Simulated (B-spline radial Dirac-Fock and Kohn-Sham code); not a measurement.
Scattering functions of Au³¹⁺

System: Au³¹⁺ in the configuration [Kr] 4d10 4f2.

Method: Dirac-Fock orbitals of the configuration average with a finite nucleus. Computed with a B-spline atomic structure program. f₀ is the Fourier transform of the spherical electron density, S the Waller-Hartree incoherent function, and s = sin θ/λ. The electron scattering factor follows from the Mott-Bethe formula f_e = 0.023934 Å⁻¹·(Z − f₀)/s².

| s (Å⁻¹) | f₀ | S | f_e (Å) |
| --- | --- | --- | --- |
| 0 | 48.000 | 0.000 | – |
| 0.06 | 47.884 | 0.092 | 206.871 |
| 0.07 | 47.842 | 0.125 | 152.192 |
| 0.09 | 47.739 | 0.206 | 92.370 |
| 0.11 | 47.611 | 0.306 | 62.088 |
| 0.14 | 47.372 | 0.493 | 38.621 |
| 0.18 | 46.969 | 0.806 | 23.661 |
| 0.22 | 46.473 | 1.189 | 16.085 |
| 0.28 | 45.566 | 1.880 | 10.207 |
| 0.35 | 44.282 | 2.838 | 6.783 |
| 0.43 | 42.565 | 4.087 | 4.716 |
| 0.54 | 39.877 | 5.975 | 3.211 |
| 0.68 | 36.148 | 8.488 | 2.218 |
| 0.84 | 31.844 | 11.303 | 1.600 |
| 1.06 | 26.499 | 14.884 | 1.118 |
| 1.32 | 21.624 | 18.664 | 0.788 |
| 1.65 | 17.636 | 22.834 | 0.539 |
| 2.06 | 14.724 | 27.020 | 0.363 |
| 2.57 | 12.054 | 30.832 | 0.243 |
| 3.22 | 9.045 | 34.255 | 0.161 |
| 4.02 | 6.486 | 37.277 | 0.107 |
| 5.03 | 4.971 | 40.009 | 0.070 |
| 6.28 | 4.044 | 42.345 | 0.045 |

f₀ starts at the number of electrons, 48, and has fallen to half at s ≈ 1.19 Å⁻¹. The sum of ⟨r²⟩ over the electrons is 4.391 bohr². For an ion f_e diverges as s goes to zero, because of the net charge.
